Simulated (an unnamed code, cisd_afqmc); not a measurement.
System: BNH4, charge 0, singlet. BNH4 (SMILES BN).
B3LYP-D3(BJ)/def2-TZVP minimum from the unnamed code:
```xyz
6

B     -0.7766     0.0323    -0.0041
N      0.6098    -0.0254     0.0032
H     -1.3984    -0.9854    -0.0254
H     -1.3119     1.0982     0.0110
H      1.1972     0.7922     0.0209
H      1.1274    -0.8889    -0.0085
```

Atomisation energy term by term, kcal/mol (programs: unnamed code, cisd_afqmc). Open shells are spin-unrestricted; no spin-orbit coupling. Cores are frozen in correlated methods. Rows without X2C or -DK are non-relativistic. The Monte Carlo rows (phaseless AFQMC, CISD trial, step 0.005/hartree) carry one-sigma bars that omit the constraint's bias. Outlying blocks are dropped, and bars are widened where a walk drifts. Over all cases where full CI ran beside it in this data, AFQMC minus full CI had a median of +0.1 mEh and passed +0.4 mEh in a tenth of the cases. CBS(X,Y): correlation extrapolated as X^-3, Hartree-Fock from the larger set (Q,5: extrapolated as (X+1)exp(-9√X)). A bracket is a step between two methods taken in the basis named. 'core' is core correlation in cc-pwCVTZ, 'X2C' scalar relativity in cc-pVTZ-DK, both at CCSD(T). For partners of very few electrons the exact lower level stands in for a higher one.

```json
[
 {"term": "Hartree-Fock", "basis": "CBS(cc-pVQZ,cc-pV5Z)", "kcal/mol": "374.56"},
 {"term": "CCSD correlation", "basis": "CBS(cc-pVQZ,cc-pV5Z)", "kcal/mol": "118.90"},
 {"term": "(T)", "basis": "CBS(cc-pVQZ,cc-pV5Z)", "kcal/mol": "5.99"},
 {"term": "CCSDT(Q) - CCSD(T)", "basis": "cc-pVTZ", "kcal/mol": "0.12"},
 {"term": "CCSDTQ - CCSDT(Q)", "basis": "cc-pVDZ", "kcal/mol": "-0.04"},
 {"term": "core correlation", "basis": "cc-pwCVTZ", "kcal/mol": "2.06"},
 {"term": "scalar relativity", "basis": "X2C, cc-pVTZ-DK", "kcal/mol": "-0.36"},
 {"term": "minus zero-point energy", "basis": "B3LYP-D3(BJ)/def2-TZVP, harmonic", "kcal/mol": "-30.09"},
 {"term": "sum: D0", "basis": "", "kcal/mol": "471.1"}
]
```

The step beyond CCSD(T) by other levels: CCSDTQ in cc-pVDZ 0.32; AFQMC/CISD in cc-pVDZ 0.49 ± 0.18; CCSDT(Q) in cc-pVDZ 0.36 kcal/mol.
